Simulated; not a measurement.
Total energies of OsCpCl(PF3)2 (C5H5ClF6OsP2) from the program at PBE-D4/def2-SVP, gas phase (1 Eh = 27.2114 eV = 2625.5 kJ/mol). The reference geometry is relaxed at PBE-D4/def2-SVP.

```xyz
20

Os    0.3227   -0.1388   -0.1671
C    -0.4135    1.7271   -1.2302
C    -1.2053    1.4513   -0.0420
C    -1.8610    0.1843   -0.2286
C    -1.4793   -0.3292   -1.5346
C    -0.5858    0.6220   -2.1238
H     0.1988    2.6175   -1.4105
H    -1.3257    2.1194    0.8191
H    -2.5651   -0.2837    0.4701
H    -1.8103   -1.2708   -1.9873
H    -0.0531    0.4862   -3.0732
Cl    2.2065   -0.9791   -1.4421
P     0.2687   -2.0646    0.9011
F    -0.0807   -3.3974    0.0772
F    -0.8441   -2.2528    2.0497
F     1.5312   -2.6155    1.7194
P     1.6158    0.7493    1.3731
F     3.2104    0.6091    1.4152
F     1.3457    0.4109    2.9242
F     1.5240    2.3548    1.4903
```

| state | geometry | energy (Eh) |
| --- | --- | --- |
| charge 0 singlet | reference | -2024.32568 |
| charge 1 doublet | reference | -2024.03211 |
| charge 1 doublet | relaxed at PBE-D4/def2-SVP | -2024.04468 |
| charge -1 doublet | reference | -2024.32625 |
| charge 0 triplet | relaxed at PBE-D4/def2-SVP | -2024.24198 |

In the def2 sets Os takes a core potential; there is no spin–orbit coupling.

(1) Work out the vertical ionisation energy to the doublet.

(2) Work out the vertical electron affinity, to the doublet.

(3) Give the fundamental gap IE − EA, the Mulliken electronegativity (IE + EA)/2 and the hardness (IE − EA)/2.

(4) How much does the charge 1 doublet relax, and what is the adiabatic ionisation energy?

(5) Which of the charge 0 states is lowest, and how far above it are the others?

(1) E(charge 1 doublet) − E(charge 0 singlet) = -2024.03211 − (-2024.32568) = 0.29357 Eh = 7.99 eV. For comparison, −ε of the highest occupied level is 5.31 eV at this level, 2.68 eV less.

(2) E(charge 0 singlet) − E(charge -1 doublet) = -2024.32568 − (-2024.32625) = 0.00057 Eh = 0.02 eV; so near zero that its sign isn't settled. The basis lacks diffuse functions, which makes affinities too small.

(3) From the values in Eh: IE − EA = 0.29357 − 0.00057 = 0.29300 Eh = 7.97 eV; (IE + EA)/2 = 4.00 eV; (IE − EA)/2 = 3.99 eV. The HOMO–LUMO gap of the same run is 2.90 eV, 5.07 eV smaller than the fundamental gap.

(4) Relaxation: -2024.03211 − (-2024.04468) = 0.01257 Eh = 0.34 eV. Adiabatic ionisation energy: 0.28100 Eh = 7.65 eV, without zero-point energy. 

(5) The singlet. triplet: -2024.24198 − (-2024.32568) = 0.08370 Eh = 219.8 kJ/mol. A quintet, which d6 allows, wasn't run and may lie lower.

At PBE-D4/def2-SVP the highest occupied level of the charge -1 doublet lies above zero (up to 2.45 eV). Energy differences put its binding near zero (0.02 eV; vertical, to the charge 0 singlet, at PBE-D4/def2-SVP), which leaves it undecided.

Cost: 5 timed runs behind this (PBE-D4/def2-SVP single point; inputs of 20 atoms) took 10 to 17 s of wall time each (median 15 s), on 6 threads of Intel Xeon at 2.5 GHz. Launch command: `dft run in.yaml --threads 6 --pin off --events-out ev --progress --plain --max-ram 7833MiB`. The hosts were shared with other jobs. The program was a development build.
